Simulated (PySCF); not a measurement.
## Spinor energies of Ra⁵⁴⁺ (radium, charge +54)

Start: [Ar] 3d10 4s2 4p4; 4p1/2 filled at m_j = -1/2, +1/2; 4p3/2 filled at m_j = +1/2, +3/2. Calculated with PySCF 2.14 in an even-tempered Gaussian basis (16 s from 8.6 bohr⁻², ratio 2.8; 14 p from 11 bohr⁻², ratio 2.8; 8 d from 20 bohr⁻², ratio 2.8; 4 f from 49 bohr⁻², ratio 3): generalised Hartree-Fock with the X2C-1e Hamiltonian and a Gaussian nucleus; one run each with spin-orbit coupling (SO) switched off, then screened by Boettger's factors.

```
spinor shell  electrons  ε, spin-free (eV)  ε, screened SO (eV)  weight of nominal j (screened SO)  rms radius, screened SO (bohr)
       1s1/2          2          -107580.4            -107514.9                              1.000                          0.0163
       2s1/2          2           -22387.1             -22363.8                              1.000                          0.0660
       2p1/2          2           -19376.1             -21630.2                              1.000                          0.0555
       2p3/2          4           -19376.1             -18540.6                              1.000                          0.0645
       3s1/2          2            -7746.0              -7736.1                              1.000                           0.167
       3p1/2          2            -6879.3              -7415.6                              1.000                           0.158
       3p3/2          4            -6879.3              -6671.4                              1.000                           0.175
       3d3/2          4            -6087.5              -6174.7                              1.000                           0.151
       3d5/2          6            -6087.5              -6019.5                              1.000                           0.156
       4s1/2          2            -3663.0              -3659.6                              1.000                           0.348
       4p1/2          2            -3358.3              -3528.5                              1.000                           0.338
       4p3/2          2            -3358.3              -3290.5                              1.000                           0.360
```

| quantity | spin-free | screened SO |
| --- | --- | --- |
| E (hartree) | -22692.66480 | -22759.51486 |
| M_J | 2 | 2 |
| ⟨J²⟩ | 6.000 | 6.002 |
| ⟨L²⟩ | 2.000 | 3.402 |
| ⟨S²⟩ | 2.000 | 1.494 |

Each row is a mean over spinors that exchange with the open shell spreads, by up to 21.802 eV (4s1/2).

Breit and QED terms are absent; they matter most for the inner s and p1/2 levels.

Densities and radii are taken from the X2C orbitals without a picture-change correction, which distorts them close to the nucleus.

Without spin-orbit coupling the j labels of p, d and f shells carry no meaning; the spin-free column gives the mean over the occupied spinors of each nl shell.

Of two timed runs behind this, the shorter took 9.4 s of wall time and the longer 21 s, on one thread of Arm Neoverse N1. The hosts were shared with other jobs, which can slow a run. Work shared with other runs, such as the integrals, isn't counted.
